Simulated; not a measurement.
Reaction (substitution at a C–N bond): `NC(F)[SiH2]O` + HCl → `O[SiH2]C(F)Cl` + NH₃

Isolated molecules relaxed with PBE0-D4/def2-TZVP; ΔE leaves out vibrations. CCSD(T)/CBS is the MP2 limit (def2-TZVPP, def2-QZVPP) plus CCSD(T) − MP2 in def2-TZVPP, frozen cores. This one scheme is used for every species. DFT in def2-TZVPP. B3LYP here is the variant with VWN-RPA as its local correlation; programs differ in this. Each species was taken in one conformer, which may not be the lowest.

(1) Is it downhill or uphill in electronic energy at CCSD(T)/CBS, and by how much? (Estimate.)

(2) What do these levels give: B3LYP-D4, ωB97X-V, ωB97M-V, B2PLYP, PBE, r2SCAN, B3LYP, MP2/def2-TZVPP, CCSD/def2-TZVPP, CCSD(T)/def2-TZVPP, SCS-MP2/def2-QZVPP, HF/CBS(def2)? (An estimate is asked.)

Largest T1 diagnostic among the species: 0.012.

## Answers

(1) Computed: Uphill: ΔE = +11.9 kJ/mol.

(2) Computed: B3LYP-D4 15.0, ωB97X-V 16.6, ωB97M-V 14.7, B2PLYP 15.2, PBE 13.8, r2SCAN 13.0, B3LYP 16.2, MP2/def2-TZVPP 13.5, CCSD/def2-TZVPP 17.5, CCSD(T)/def2-TZVPP 15.6, SCS-MP2/def2-QZVPP 11.7, HF/CBS(def2) 18.4 kJ/mol.

In def2-TZVPP, CCSD(T) changes the Hartree–Fock value by −3.3 kJ/mol (the triples alone add −1.9 kJ/mol) and MP2 changes it by −5.5 kJ/mol.

Wall-clock times of runs on species here (2 to 11 atoms): B97M-V/def2-TZVPP single point (2 runs), 0.7 to 1.2 s each on 2 threads; CCSD(T)/def2-TZVPP single point (4 runs), 0.25 s to 2.8 min each on 2 to 4 threads. They ran on AMD EPYC 7R13 or Arm Neoverse V1 (where recorded). Some hosts were shared with other jobs. The program was a development build.
